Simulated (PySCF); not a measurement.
Fill in the blanks.

Compound: C5H8FN.
SMILES with atom numbers: `[CH2:1]=[CH:2][C@@H:3]([F:4])/[CH:5]=[N:6]\[CH3:7]` (hydrogens: H8, H9 on C1; H10 on C2; H11 on C3; H12 on C5; H13, H14, H15 on C7)

Conformer (atom-mapped SMILES and torsion angles): `[CH2:1]=[CH:2][C@@H:3]([F:4])/[CH:5]=[N:6]\[CH3:7]`: C1–C2–C3–F4 -14°, C2–C3–C5–N6 78°.

```csv
property,level,value
point group of the GFN2-xTB geometry,GFN2-xTB,?
"rotational constants A, B, C of the GFN2-xTB geometry",GFN2-xTB,?
dipole moment,PBE0/def2-SVPD,2.13 D
HOMO energy,PBE0/def2-SVPD,-7.06 eV
LUMO energy,PBE0/def2-SVPD,?
lowest singlet excitation,TDDFT PBE0/def2-SVPD,?
strongest line among the 8 lowest singlet transitions,TDDFT PBE0/def2-SVPD,"S4 at 6.66 eV (186 nm, f = 0.158)"
lowest triplet excitation (Tamm–Dancoff),TDA PBE0/def2-SVPD,3.94 eV
static isotropic polarisability,PBE0/def2-SVPD,?
electronic spatial extent ⟨r²⟩ about the centre of nuclear charge,PBE0/def2-SVPD,?
```

Gas-phase values; electronic properties from PySCF, density fitting. One conformer (not necessarily the lowest) at the GFN2-xTB geometry, without solvent, vibrations or thermal averaging.

(1) The rotational constants A, B, C of the GFN2-xTB geometry?

(2) What is the static isotropic polarisability?

(3) The electronic spatial extent ⟨r²⟩ about the centre of nuclear charge?

(4) The LUMO energy?

(5) What is the point group of the GFN2-xTB geometry?

(6) What is the lowest singlet excitation?

Answers

(1) 4.474, 1.719, 1.407 GHz.

(2) 70.3 au.

(3) 874 bohr².

(4) -0.58 eV.

(5) C1.

(6) 4.75 eV (261 nm, f = 0.005).

With B = h/(8π²I), that is 505.379 GHz u Å² over I, the principal moments of inertia are 113.0, 294.0 and 359.2 u Å² (most abundant isotopes). The polarisability is 10.41 Å³ as a volume (1 au = 0.148185 Å³), or 1.30 au for each of the 54 electrons. The largest Löwdin shares of the HOMO are 0.48 on N6, 0.11 on C5, 0.10 on C7 and 0.07 on C3. The vertical singlet–triplet gap S1 − T1 is 0.81 eV (TDDFT singlet less Tamm–Dancoff triplet; S1: HOMO→LUMO, weight 0.83; T1: HOMO→LUMO, weight 0.83). No computed singlet falls in the visible range (750 to 380 nm, 1.65 to 3.26 eV); S1 lies 1.49 eV above its blue end. A dipole of 2.13 D is allowed in C1, and pure rotational transitions are dipole-allowed.

Cost: the TDDFT PBE0/def2-SVPD run behind this (15 atoms in its input) took 34 s on one thread (processor not recorded).
